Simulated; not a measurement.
Input:

Input:
```yaml
crystal:
  periodic: [false, false, false]
  atoms:
    - {symbol: Mo, position_ang: [0.01629055, 0.03029503, -0.00753515]}
    - {symbol: H, position_ang: [0.64321242, 0.66943727, 1.48701902]}
    - {symbol: H, position_ang: [-1.17163931, -0.44224044, 1.11528431]}
    - {symbol: H, position_ang: [0.44757906, -1.38192945, 0.83792503]}
    - {symbol: H, position_ang: [0.86443269, -1.12127866, -0.94081298]}
    - {symbol: H, position_ang: [0.12187095, 0.70070351, -1.66249241]}
    - {symbol: H, position_ang: [-1.58965902, 0.30291652, -0.52044651]}
basis:
  gaussian:
    orbitals: def2-TZVP
hamiltonian:
  xc: {name: PBE0}
total_charge: -1
magnetization: {spin_polarized: true, initial_magnetization: 1}
relax: {f_tol: 0.003, max_steps: 100}
```

**Question.** Predict the final energy.

**Answer.** -71.70472 Eh (PBE0/def2-TZVP). The basis has 76 functions.

The spin state was set by rule; other spins were not relaxed.
